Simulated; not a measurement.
The numbers below are computed, except where a source is named.
Hf II, 71 electrons, occupied as [Xe] 4f14 6s2 6p1 (not the ground configuration). Level of theory: scalar-relativistic Kohn-Sham, PBE, spin-polarised, spherical densities, finite nucleus; open shells are filled with parallel spins first (spin-orbit coupling, left out, can overturn this in heavy ions); Fermi nuclear charge, rms radius 5.347 fm (a radial shooting solver on a logarithmic mesh with Libxc functionals).

Normalised radial functions P(r) = r R(r), r in bohr:

r         5p down  4f down  6s down
0.003831   0.0141   0.0000   0.0517
0.004496   0.0183   0.0000   0.0558
0.005234   0.0234   0.0000   0.0593
0.006093   0.0298   0.0000   0.0621
0.00715    0.0384   0.0000   0.0641
0.008324   0.0485   0.0000   0.0646
0.009691   0.0608   0.0001   0.0632
0.01137    0.0767   0.0001   0.0592
0.01324    0.0945   0.0002   0.0524
0.01554    0.1164   0.0003   0.0417
0.01809    0.1398   0.0006   0.0277
0.02106    0.1650   0.0010   0.0099
0.02471    0.1919   0.0018  -0.0123
0.02877    0.2155   0.0031  -0.0357
0.03376    0.2346   0.0053  -0.0606
0.0393     0.2428   0.0089  -0.0817
0.04575    0.2361   0.0146  -0.0965
0.05369    0.2071   0.0242  -0.1010
0.0625     0.1545   0.0386  -0.0908
0.07276    0.0759   0.0604  -0.0641
0.08539   -0.0308   0.0948  -0.0190
0.0994    -0.1439   0.1418   0.0348
0.1167    -0.2552   0.2110   0.0921
0.1358    -0.3280   0.2988   0.1327
0.1581    -0.3425   0.4100   0.1450
0.1855    -0.2741   0.5513   0.1159
0.216     -0.1274   0.7028   0.0477
0.2514     0.0769   0.8605  -0.0467
0.2951     0.3031   1.0165  -0.1450
0.3435     0.4646   1.1372  -0.2035
0.4031     0.5142   1.2159  -0.1981
0.4693     0.4141   1.2331  -0.1205
0.5463     0.1793   1.1927   0.0116
0.6411    -0.1613   1.0966   0.1693
0.7463    -0.5010   0.9686   0.2895
0.8758    -0.7975   0.8128   0.3410
1.02      -0.9681   0.6598   0.2959
1.187     -1.0087   0.5133   0.1611
1.393     -0.9233   0.3750  -0.0500
1.622     -0.7579   0.2642  -0.2736
1.888     -0.5590   0.1760  -0.4739
2.215     -0.3608   0.1073  -0.6196
2.579     -0.2119   0.0626  -0.6755
3.027     -0.1056   0.0325  -0.6442
3.523     -0.0470   0.0158  -0.5452
4.102     -0.0178   0.0068  -0.4099
4.814     -0.0052   0.0024  -0.2658
5.604     -0.0013   0.0008  -0.1535
6.524     -0.0002   0.0002  -0.0762
7.656     0.0000   0.0000  -0.0304
8.912     0.0000   0.0000  -0.0104
10.46     0.0000   0.0000  -0.0027
12.18     0.0000   0.0000  -0.0006

5p down: eigenvalue -48.565 eV, 3 radial nodes at r = 0.0818, 0.238, 0.596 bohr, <r> = 1.32 bohr, 90 % of the charge inside 1.93 bohr. 4f down: eigenvalue -30.298 eV, 0 radial nodes, <r> = 0.673 bohr, 90 % of the charge inside 1.14 bohr. 6s down: eigenvalue -13.235 eV, 5 radial nodes at r = 0.0227, 0.0903, 0.234, 0.540, 1.35 bohr, <r> = 2.98 bohr, 90 % of the charge inside 4.31 bohr.

Run time: the run behind this took 0.4 s of wall time on one thread (processor not recorded).
